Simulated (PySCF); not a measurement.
Molecule: SMILES Br[Si](Cl)(Br)Br, Br$_{3}$ClSi.

Bonds (- single, = double, # triple, : aromatic): Cl1-Si2 2.044 Å, Si2-Br3 2.198 Å, Si2-Br4 2.200 Å, Si2-Br5 2.198 Å.

Geometry PBE0-D3(BJ)/def2-SVP throughout; GIAO in PySCF, gas phase, one conformer, non-relativistic; equivalent atoms averaged; functional PBE0.

(1) How do the absolute shieldings σ depend on the basis set? (ppm; last column core-seconds on shared hosts with different chips, so compare them loosely)

(2) Which nucleus moves most, in ppm?

(3) Taking the largest basis, pcSseg-2 (275 functions), as the yardstick, rank the others by their worst heavy-atom deviation.

## Answers

(1) 
```
  basis set  functions     Cl1    Si2  Br3/Br4/Br5  core-s
     STO-3G         72  1086.6  468.2       2901.7     5.9
   pcSseg-0        101   706.9  222.1       2086.8     9.8
      6-31G        107   707.9  299.2       2168.1      13
    cc-pVDZ        117   733.5  361.3       2197.5      15
     6-31G*        132   717.7  332.7       2207.5      17
   def2-SVP        132   738.0  345.0       2180.7      14
aug-cc-pVDZ        162   720.8  379.1       2166.8      26
   pcSseg-1        171   691.3  300.3       2114.4      27
    cc-pVTZ        197   710.7  321.3       2165.8      37
  def2-TZVP        218   681.9  292.0       2136.3      34
   pcSseg-2        275   693.9  299.8       2119.5      35
```

(2) Br3/Br4/Br5 (bromine bonded to Si): from 2086.8 ppm with pcSseg-0 to 2901.7 ppm with STO-3G. The smallest spread is 246.1 ppm, at Si2.

(3) pcSseg-1 5.1 ppm (171 functions), def2-TZVP 16.8 ppm (218 functions), cc-pVTZ 46.2 ppm (197 functions), 6-31G 48.5 ppm (107 functions), def2-SVP 61.2 ppm (132 functions), pcSseg-0 77.7 ppm (101 functions), cc-pVDZ 77.9 ppm (117 functions), aug-cc-pVDZ 79.3 ppm (162 functions), 6-31G* 88.0 ppm (132 functions), STO-3G 782.1 ppm (72 functions).

Relativistic effects, spin–orbit coupling among them, are left out; they matter for Br and for the light atoms bonded to it.

A small basis that lands close on one nucleus may do so by chance; judge by the trend and by all nuclei.

Hardware for the timed runs behind this: one thread of Arm Neoverse V1 or Arm Neoverse V2 (where recorded). Some machines were shared with other jobs.
